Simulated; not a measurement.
All-electron atom: Tl IV in [Xe] 4f14 5d10.

Calculated with a radial shooting solver on a logarithmic mesh with Libxc functionals: scalar-relativistic Kohn-Sham, HCTH/407, spin-unpolarised, spherical densities, finite nucleus; Fermi nuclear charge, rms radius 5.4759 fm.

Energy parts (hartree):
total: -20250.0744
kinetic: 22789.2308
electron-nucleus: -50398.6260
Hartree: 7748.6785
exchange-correlation: -389.3577

Orbitals (lengths in bohr, moments of r in powers of bohr):
orbital  occ.  eigenvalue (hartree)   <1/r>      <r^2>      <r>
1s          2             -3145.338   99.34  0.0003692  0.01633
2s          2             -561.4209   23.33   0.005607  0.06877
2p          6             -483.4330   20.60   0.004754  0.06234
3s          2             -134.9331   8.650    0.03608   0.1776
3p          6             -112.4656   7.852    0.03725   0.1792
3d         10             -89.13654   7.379    0.03083   0.1623
4s          2             -30.99643   3.722     0.1729   0.3915
4p          6             -23.62059   3.353     0.1978   0.4172
4d         10             -14.95899   3.013     0.2225   0.4390
5s          2              -5.92606   1.553     0.8600   0.8760
4f         14              -5.35735   2.613     0.2608   0.4659
5p          6              -3.90832   1.326      1.136    1.004
5d         10              -1.65035  0.9813      2.045    1.330

The highest occupied level is 5d at -44.908 eV. Summed over all electrons, <r^2> = 37.04 bohr^2, which gives a Langevin (diamagnetic) susceptibility term of -29.3 x 10^-6 cm^3/mol.

Time and hardware: the calculation behind this needed 0.17 s of wall time on one thread (processor not recorded).
